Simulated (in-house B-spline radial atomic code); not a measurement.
Inner levels of moscovium as electrons are removed. A shift is the extra binding of the orbital against the neutral atom ([Rn] 5f14 6d10 7s2 7p3). The density at the nucleus is averaged over the nuclear charge. Computed with a B-spline radial code for spherical atoms: Dirac-Hartree-Fock, average of the configuration, finite nuclei.

For ions that NIST doesn't list, the configuration is carried over from the isoelectronic series.

```
  ion           configuration  shift of 1s1/2 (eV)  shift of 2p1/2 (eV)  shift of 2p3/2 (eV)  radius of 1s1/2 (bohr)  radius of 2p1/2 (bohr)  radius of 2p3/2 (bohr)  Σ<r²> (bohr²)  change of density at nucleus (bohr⁻³)
Mc51+  [Kr] 4d10 4f14 5s2 5p2              2127.31              2108.23               2097.7                0.009317                0.029324                0.043237         3.1356                                  -9553
Mc52+  [Kr] 4d10 4f14 5s2 5p1              2207.06              2183.54              2171.23               0.0093169                0.029322                0.043234         2.9044                               -12457.6
Mc53+      [Kr] 4d10 4f14 5s2              2287.58              2259.53               2245.4               0.0093167                0.029321                0.043231         2.6767                               -15439.3
Mc54+      [Kr] 4d10 4f14 5s1              2373.88              2341.41              2325.15               0.0093167                0.029319                0.043228          2.489                               -95187.9
Mc55+          [Kr] 4d10 4f14              2460.96              2423.98              2405.53               0.0093166                0.029316                0.043224         2.3038                                -176493
Mc56+          [Kr] 4d10 4f13              2572.22              2536.56               2518.9               0.0093166                0.029317                0.043225          2.221                                -172647
Mc57+          [Kr] 4d10 4f12               2684.9               2650.6              2633.74               0.0093166                0.029318                0.043227         2.1403                                -168698
Mc58+          [Kr] 4d10 4f11              2799.01              2766.08              2750.04               0.0093167                0.029319                0.043228         2.0616                                -164646
Mc59+          [Kr] 4d10 4f10              2914.53              2883.02              2867.81               0.0093167                 0.02932                0.043229         1.9849                                -160490
Mc60+           [Kr] 4d10 4f9              3031.49               3001.4              2987.04               0.0093167                 0.02932                 0.04323           1.91                                -156233
Mc61+           [Kr] 4d10 4f8              3149.86              3121.24              3107.73               0.0093167                0.029321                0.043231          1.837                                -151872
Mc62+           [Kr] 4d10 4f7              3269.65              3242.53              3229.87               0.0093168                0.029322                0.043232         1.7658                                -147408
Mc63+           [Kr] 4d10 4f6              3390.86              3365.26              3353.48               0.0093168                0.029323                0.043233         1.6962                                -142842
Mc64+           [Kr] 4d10 4f5              3513.49              3489.44              3478.54               0.0093168                0.029324                0.043234         1.6284                                -138172
Mc65+           [Kr] 4d10 4f4              3637.54              3615.06              3605.06               0.0093169                0.029325                0.043236         1.5621                                -133398
Mc66+           [Kr] 4d10 4f3                 3763              3742.13              3733.03               0.0093169                0.029326                0.043237         1.4973                                -128519
Mc67+           [Kr] 4d10 4f2              3889.88              3870.65              3862.46               0.0093169                0.029326                0.043238         1.4341                                -123538
Mc68+           [Kr] 4d10 4f1              4018.18              4000.61              3993.34                0.009317                0.029327                0.043239         1.3723                                -118453
Mc69+               [Kr] 4d10               4147.9              4132.02              4125.68                0.009317                0.029328                 0.04324          1.312                                -113263
Mc70+                [Kr] 4d9              4288.89              4271.84              4263.35                0.009317                0.029325                0.043232         1.2427                                -106140
```

Cost: 21 timed runs behind this took 0.53 to 2.9 s of wall time each (median 0.75 s), on one thread (processor not recorded).
